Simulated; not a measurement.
Species: No44+. Configuration: [Kr] 4d10 4f12 (the NIST ground configuration).

Calculated with a radial shooting solver on a logarithmic mesh with Libxc functionals: scalar-relativistic Kohn-Sham, PBE, spin-polarised, spherical densities, finite nucleus; open shells are filled with parallel spins first (spin-orbit coupling, left out, can overturn this in heavy ions); Fermi nuclear charge, rms radius 5.9 fm (estimated from 0.836 A^(1/3) + 0.57 fm).

Energy parts (hartree):
part                       energy
total                 -35436.2767
kinetic                44015.0860
electron-nucleus      -87943.7525
Hartree                 8993.3963
exchange-correlation    -501.0066

Orbitals (lengths in bohr, moments of r in powers of bohr):
\begin{tabular}{lrrrr}
orbital & occ. & eigenvalue (hartree) & <r> & <1/r> \\ \hline
1s up & 1 & -5574.375 & 0.01161 & 149.8 \\
1s down & 1 & -5574.376 & 0.01161 & 149.8 \\
2s up & 1 & -1137.028 & 0.04868 & 35.41 \\
2s down & 1 & -1137.024 & 0.04868 & 35.41 \\
2p up & 3 & -918.1530 & 0.04689 & 27.64 \\
2p down & 3 & -918.1485 & 0.04689 & 27.64 \\
3s up & 1 & -341.6500 & 0.1258 & 12.92 \\
3s down & 1 & -341.5385 & 0.1257 & 12.93 \\
3p up & 3 & -282.1305 & 0.1324 & 10.79 \\
3p down & 3 & -282.0064 & 0.1323 & 10.79 \\
3d up & 5 & -238.8193 & 0.1210 & 9.870 \\
3d down & 5 & -238.7218 & 0.1210 & 9.873 \\
4s up & 1 & -134.1672 & 0.2654 & 5.779 \\
4s down & 1 & -134.0016 & 0.2655 & 5.776 \\
4p up & 3 & -114.2569 & 0.2880 & 4.963 \\
4p down & 3 & -114.1069 & 0.2882 & 4.960 \\
4d up & 5 & -97.46995 & 0.2934 & 4.516 \\
4d down & 5 & -97.32160 & 0.2936 & 4.512 \\
4f up & 7 & -81.29425 & 0.2761 & 4.210 \\
4f down & 5 & -81.11883 & 0.2763 & 4.207 \\
\end{tabular}

The highest occupied level is 4f down at -2207.4 eV. The spin density at the nucleus is -77.3 e/bohr^3 (1s 0.2, 2s -16.7, 3s -154.2, 4s 93.5). The electron density at the nucleus is 1.633e+07 e/bohr^3 (large components only). The density falls to 0.001 e/bohr^3 at r = 0.91 bohr. For comparison, the ionisation energy in NIST's Atomic Spectra Database is 2110 eV (theoretical). In exact Kohn-Sham theory the highest level is minus the ionisation energy, but local and semilocal functionals leave it too shallow, through self-interaction and a potential that decays too fast; potentials with the right tail come closer.

The run behind this took 0.22 s of wall time on one thread (processor not recorded).
